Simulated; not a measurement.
Reactions of CH4ClGeN, SMILES `N=[C](Cl)[GeH3]`.

Calculated with an electronic-structure code (gas phase, PBE0-D4/def2-TZVP geometries, no zero-point term in ΔE). CBS: MP2 limit from def2 TZ/QZ plus the TZ coupled-cluster correction, frozen cores. This one scheme is used for every species, atoms too. Functionals use def2-TZVPP. B3LYP here is the variant with VWN-RPA as its local correlation; programs differ in this. Open shells (•) are unrestricted, without spin–orbit coupling. Spin–orbit coupling would lower the free atoms: a little for C, Cl; clearly for Ge. def2 core potentials past Kr. Bonds to Ge, I, Se are less sure, by a few kJ/mol each and by 10 to 20 or more in all where they break to atoms, as the def2 sets lack core-valence functions. Scalar relativity is left out up to krypton. One conformer a species, not always the lowest.

```csv
reaction,B3LYP-D4 (kJ/mol),B2PLYP (kJ/mol),HF/CBS(def2) (kJ/mol),ωB97X-V (kJ/mol),CCSD(T)/CBS(def2) (kJ/mol)
`N=[C](Cl)[GeH3]` + `OC(O)=S` → `OC(=S)[O][GeH3]` + `N=CCl`,-48,-49,-66,-49,-44
`N=[C](Cl)[GeH3]` + CH₃OH → `COC(=N)Cl` + GeH₄,0,1,-4,-5,10
`N=[C](Cl)[GeH3]` + HI → `[GeH3][I]` + `N=CCl`,-96,-97,-117,-96,-94
`N=[C](Cl)[GeH3]` → C• + Cl• + Ge• + 4 H• + N•,2521,2490,1676,2541,2526
`N=[C](Cl)[GeH3]` + `C#[C][Al]([Cl])[Cl]` → `[Cl][Al]([Cl])[GeH3]` + `C#CC(=N)Cl`,18,25,41,27,30
`N=[C](Cl)[GeH3]` → `[GeH2]` + `N=CCl`,141,147,120,161,158
`N=[C](Cl)[GeH3]` + H₂O → `N=C(O)Cl` + GeH₄,-6,-5,-16,-11,10
`N=[C](Cl)[GeH3]` + H₂O → `N=[C](O)[GeH3]` + HCl,-32,-33,-44,-38,-26
`N=[C](Cl)[GeH3]` + `C#C[Se][SiH3]` → `[SiH3][Se][GeH3]` + `C#CC(=N)Cl`,-102,-100,-103,-96,-97
`N=[C](Cl)[GeH3]` + H–F → `N=[C](F)[GeH3]` + HCl,-6,-6,-22,-12,4
```

Largest T1 diagnostic: 0.016, for `OC(O)=S`.

Wall times of runs on species here (2 to 9 atoms): PBE0-D4/def2-TZVPP single point (21 runs), 0.15 to 6.5 s each; wB97X-V/def2-TZVPP single point (21 runs), 0.4 to 14 s each; PBE0-D4/def2-TZVP relaxation (21 runs), 0.65 to 38 s each; PBE0-D4/def2-TZVP vibrational analysis (19 runs), 0.8 s to 3.1 min each. They ran on 2 to 4 threads of various Arm Neoverse and Intel Xeon processors (where recorded). Some hosts were shared, and the program was a development build.
